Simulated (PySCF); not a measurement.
PySCF input (M06-2X/def2-TZVPD):

```python
from pyscf import gto, scf, dft

mol = gto.M(
    atom='''
    Te    0.00000000    0.00000000    0.00000000
    ''',
    basis='def2-tzvpd',
    ecp='def2-tzvp',
    charge=1,
    spin=3,
    symmetry='D2h',
    verbose=4,
)

mf = dft.UKS(mol, xc='m062x').density_fit(auxbasis='def2-universal-jkfit')
mf.grids.level = 4
mf.conv_tol = 1e-9
mf.max_cycle = 100
mf.max_memory = 1500
mf.kernel()
if not mf.converged:
    mf = mf.newton()
    mf.kernel(mf.make_rdm1())
mf.analyze()
```

Output:

```
PySCF version 2.14.0

[INPUT] verbose = 4
[INPUT] num. atoms = 1
[INPUT] num. electrons = 23
[INPUT] charge = 1
[INPUT] spin (= nelec alpha-beta = 2S) = 3
[INPUT] symmetry D2h subgroup None
[INPUT] Mole.unit = angstrom
[INPUT] Symbol           X                Y                Z      unit          X                Y                Z       unit  Magmom
[INPUT]  1 Te     0.000000000000   0.000000000000   0.000000000000 AA    0.000000000000   0.000000000000   0.000000000000 Bohr   0.0

nuclear repulsion = 0
point group symmetry = SO3, use subgroup D2h
symmetry origin: [0. 0. 0.]
symmetry axis x: [1. 0. 0.]
symmetry axis y: [0. 1. 0.]
symmetry axis z: [0. 0. 1.]
num. orbitals of irrep Ag = 15
num. orbitals of irrep B1g = 4
num. orbitals of irrep B2g = 4
num. orbitals of irrep B3g = 4
num. orbitals of irrep Au = 2
num. orbitals of irrep B1u = 10
num. orbitals of irrep B2u = 10
num. orbitals of irrep B3u = 10
number of shells = 19
number of NR pGTOs = 101
number of NR cGTOs = 59
basis = def2-tzvpd
ecp = def2-tzvp

******** <class 'pyscf.df.df_jk.DFSymAdaptedUKS'> ********
method = DFSymAdaptedUKS
initial guess = minao
damping factor = 0
level_shift factor = 0
DIIS = <class 'pyscf.scf.diis.CDIIS'>
diis_start_cycle = 1
diis_space = 8
diis_damp = 0
SCF conv_tol = 1e-09
SCF conv_tol_grad = None
SCF max_cycles = 100
direct_scf = False
number electrons alpha = 13  beta = 10
XC library pyscf.dft.libxc version 7.1.2
    S. Lehtola, C. Steigemann, M. J. T. Oliveira, and M. A. L. Marques,  SoftwareX 7, 1–5 (2018)
XC functionals = m062x
    Y. Zhao and D. G. Truhlar,  Theor. Chem. Acc. 120, 215 (2008)
    Y. Zhao and D. G. Truhlar,  Theor. Chem. Acc. 120, 215 (2008)
radial grids:
    Treutler-Ahlrichs [JCP 102, 346 (1995); DOI:10.1063/1.469408] (M4) radial grids

becke partition: Becke, JCP 88, 2547 (1988); DOI:10.1063/1.454033
pruning grids: <function nwchem_prune>
grids dens level: 4
symmetrized grids: D2h
atomic radii adjust function: <function treutler_atomic_radii_adjust>
small_rho_cutoff = 0
[...]
beta  HOMO (Ag) = -0.848013607500042  LUMO (B1u) = -0.377382744824277
  HOMO = -0.620716076802  LUMO = -0.377382744824  gap/eV = 6.62144
Extra cycle  E= -267.611798862264  delta_E= 1.14e-13  |g|= 1.46e-08  |ddm|= 4.81e-07
converged SCF energy = -267.611798862264  <S^2> = 3.7546572  2S+1 = 4.0023279
**** SCF Summaries ****
Total Energy =                        -267.611798862263697
Nuclear Repulsion Energy =               0.000000000000000
One-electron Energy =                 -459.215996579255602
Two-electron Energy =                  191.604197716991905
Two-electron Coulomb Energy =          212.076698196067667
DFT Exchange-Correlation Energy =      -20.472500479075755
HOMO-LUMO gap [eV] =                     6.621437227972863
Wave-function symmetry = Au
alpha occupancy for each irrep:     Ag  B1g  B2g  B3g   Au  B1u  B2u  B3u
                                     4    1    1    1    0    2    2    2
beta  occupancy for each irrep:     Ag  B1g  B2g  B3g   Au  B1u  B2u  B3u
                                     4    1    1    1    0    1    1    1
**** MO energy ****
alpha MO #1 (Ag #1), energy= -6.86079913531178 occ= 1
alpha MO #2 (B1u #1), energy= -4.96156379502895 occ= 1
alpha MO #3 (B2u #1), energy= -4.96156379502894 occ= 1
alpha MO #4 (B3u #1), energy= -4.96156379502894 occ= 1
alpha MO #5 (Ag #2), energy= -2.08445371349085 occ= 1
alpha MO #6 (Ag #3), energy= -2.08445371349083 occ= 1
alpha MO #7 (B1g #1), energy= -2.08445371349081 occ= 1
alpha MO #8 (B2g #1), energy= -2.08445371349081 occ= 1
alpha MO #9 (B3g #1), energy= -2.08445371349081 occ= 1
alpha MO #10 (Ag #4), energy= -1.04473738984179 occ= 1
alpha MO #11 (B1u #2), energy= -0.620716076801793 occ= 1
alpha MO #12 (B2u #2), energy= -0.620716076801789 occ= 1
alpha MO #13 (B3u #2), energy= -0.620716076801788 occ= 1
alpha MO #14 (Ag #5), energy= -0.144323315925829 occ= 0
alpha MO #15 (B1u #3), energy= -0.112240067929723 occ= 0
alpha MO #16 (B2u #3), energy= -0.112240067929706 occ= 0
alpha MO #17 (B3u #3), energy= -0.112240067929706 occ= 0
alpha MO #18 (Ag #6), energy= -0.0954899768248936 occ= 0
alpha MO #19 (Ag #7), energy= -0.0954899768248909 occ= 0
alpha MO #20 (B1g #2), energy= -0.095489976824896 occ= 0
alpha MO #21 (B2g #2), energy= -0.0954899768248967 occ= 0
alpha MO #22 (B3g #2), energy= -0.0954899768248958 occ= 0
alpha MO #23 (B1u #4), energy= 0.0675258021778138 occ= 0
alpha MO #24 (B2u #4), energy= 0.0675258021777898 occ= 0
alpha MO #25 (B3u #4), energy= 0.0675258021777836 occ= 0
alpha MO #26 (Ag #8), energy= 0.102918897330242 occ= 0
alpha MO #27 (Ag #9), energy= 0.102918897330253 occ= 0
alpha MO #28 (B1g #3), energy= 0.102918897330252 occ= 0
alpha MO #29 (B2g #3), energy= 0.102918897330255 occ= 0
alpha MO #30 (B3g #3), energy= 0.102918897330257 occ= 0
alpha MO #31 (Ag #10), energy= 0.204586062226563 occ= 0
alpha MO #32 (Au #1), energy= 0.525228690326815 occ= 0
alpha MO #33 (B1u #5), energy= 0.525228690326815 occ= 0
alpha MO #34 (B1u #6), energy= 0.525228690326818 occ= 0
alpha MO #35 (B2u #5), energy= 0.525228690326818 occ= 0
alpha MO #36 (B2u #6), energy= 0.525228690326819 occ= 0
alpha MO #37 (B3u #5), energy= 0.525228690326816 occ= 0
alpha MO #38 (B3u #6), energy= 0.525228690326819 occ= 0
alpha MO #39 (B1u #7), energy= 0.777549511332093 occ= 0
alpha MO #40 (B2u #7), energy= 0.777549511332007 occ= 0
alpha MO #41 (B3u #7), energy= 0.777549511331972 occ= 0
alpha MO #42 (Ag #11), energy= 1.16498899700499 occ= 0
alpha MO #43 (Ag #12), energy= 1.164988997005 occ= 0
alpha MO #44 (B1g #4), energy= 1.16498899700499 occ= 0
alpha MO #45 (B2g #4), energy= 1.16498899700502 occ= 0
alpha MO #46 (B3g #4), energy= 1.16498899700502 occ= 0
alpha MO #47 (Au #2), energy= 2.60532369212239 occ= 0
alpha MO #48 (B1u #8), energy= 2.60532369212238 occ= 0
alpha MO #49 (B1u #9), energy= 2.60532369212239 occ= 0
alpha MO #50 (B2u #8), energy= 2.60532369212238 occ= 0
alpha MO #51 (B2u #9), energy= 2.60532369212239 occ= 0
alpha MO #52 (B3u #8), energy= 2.60532369212239 occ= 0
alpha MO #53 (B3u #9), energy= 2.60532369212239 occ= 0
alpha MO #54 (Ag #13), energy= 3.52529875817358 occ= 0
alpha MO #55 (B1u #10), energy= 38.3742388122323 occ= 0
alpha MO #56 (B2u #10), energy= 38.3742388122323 occ= 0
alpha MO #57 (B3u #10), energy= 38.3742388122323 occ= 0
alpha MO #58 (Ag #14), energy= 40.385268642585 occ= 0
alpha MO #59 (Ag #15), energy= 103.739909944037 occ= 0
beta  MO #1 (Ag #1), energy= -6.85217918612504 occ= 1
beta  MO #2 (B1u #1), energy= -4.95120723537153 occ= 1
beta  MO #3 (B2u #1), energy= -4.95120723537151 occ= 1
beta  MO #4 (B3u #1), energy= -4.95120723537151 occ= 1
beta  MO #5 (Ag #2), energy= -2.06820445753102 occ= 1
beta  MO #6 (Ag #3), energy= -2.06820445753101 occ= 1
beta  MO #7 (B1g #1), energy= -2.06820445753098 occ= 1
beta  MO #8 (B2g #1), energy= -2.06820445753098 occ= 1
beta  MO #9 (B3g #1), energy= -2.06820445753098 occ= 1
beta  MO #10 (Ag #4), energy= -0.848013607500042 occ= 1
beta  MO #11 (B1u #2), energy= -0.377382744824277 occ= 0
beta  MO #12 (B2u #2), energy= -0.377382744824256 occ= 0
beta  MO #13 (B3u #2), energy= -0.377382744824258 occ= 0
beta  MO #14 (Ag #5), energy= -0.166316386086383 occ= 0
beta  MO #15 (Ag #6), energy= -0.120784168116977 occ= 0
beta  MO #16 (Ag #7), energy= -0.12078416811696 occ= 0
beta  MO #17 (B1g #2), energy= -0.120784168116966 occ= 0
beta  MO #18 (B2g #2), energy= -0.120784168116967 occ= 0
beta  MO #19 (B3g #2), energy= -0.120784168116966 occ= 0
beta  MO #20 (B1u #3), energy= -0.0704336524301112 occ= 0
beta  MO #21 (B2u #3), energy= -0.0704336524301032 occ= 0
beta  MO #22 (B3u #3), energy= -0.0704336524301041 occ= 0
beta  MO #23 (B1u #4), energy= 0.0350441587831147 occ= 0
beta  MO #24 (B2u #4), energy= 0.0350441587830996 occ= 0
beta  MO #25 (B3u #4), energy= 0.0350441587830943 occ= 0
beta  MO #26 (Ag #8), energy= 0.151765321854632 occ= 0
beta  MO #27 (Ag #9), energy= 0.151765321854636 occ= 0
beta  MO #28 (B1g #3), energy= 0.151765321854634 occ= 0
beta  MO #29 (B2g #3), energy= 0.151765321854637 occ= 0
beta  MO #30 (B3g #3), energy= 0.151765321854636 occ= 0
beta  MO #31 (Ag #10), energy= 0.219751301904139 occ= 0
beta  MO #32 (Au #1), energy= 0.575432674153271 occ= 0
beta  MO #33 (B1u #5), energy= 0.575432674153269 occ= 0
beta  MO #34 (B1u #6), energy= 0.575432674153275 occ= 0
beta  MO #35 (B2u #5), energy= 0.575432674153271 occ= 0
beta  MO #36 (B2u #6), energy= 0.575432674153274 occ= 0
beta  MO #37 (B3u #5), energy= 0.575432674153272 occ= 0
beta  MO #38 (B3u #6), energy= 0.575432674153275 occ= 0
beta  MO #39 (B1u #7), energy= 0.787200853879015 occ= 0
beta  MO #40 (B2u #7), energy= 0.787200853878931 occ= 0
beta  MO #41 (B3u #7), energy= 0.787200853878933 occ= 0
beta  MO #42 (Ag #11), energy= 1.19033846926286 occ= 0
beta  MO #43 (Ag #12), energy= 1.19033846926287 occ= 0
```
